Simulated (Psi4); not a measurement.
# Nuclear repulsion and electron count by hand

System: Li₂, charge +1, doublet, at a GFN2-xTB geometry (such geometries of metal compounds can be far from the true shape) (a state made from the parent by changing its charge; the spin is typed, not shown lowest). Level: HF/6-31G* run with Psi4. Sums are taken with unrounded values, so a last digit can differ.

Coordinates (Å):

```
atom        x        y         z
----  -------  -------  --------
Li1   0.00000  0.00000  -1.37032
Li2   0.00000  0.00000   1.37032
```

Question: Work out the nuclear repulsion energy and the numbers of alpha and beta electrons.

Answer: In atomic units each pair adds Z_i Z_j / r_ij, with r in bohr (1 bohr = 0.529177 Å).
| pair | r (Å) | r (bohr) | Z_i Z_j | term (Eh) |
|---|---|---|---|---|
| Li1-Li2 | 2.7406 | 5.1791 | 9 | 1.7378 |
The sum is 1.7378 Eh; Psi4 gives 1.7378 Eh. The atomic numbers add up to 6, so at charge +1 there are 5 electrons; multiplicity 2 means 1 unpaired, so 3 alpha and 2 beta.
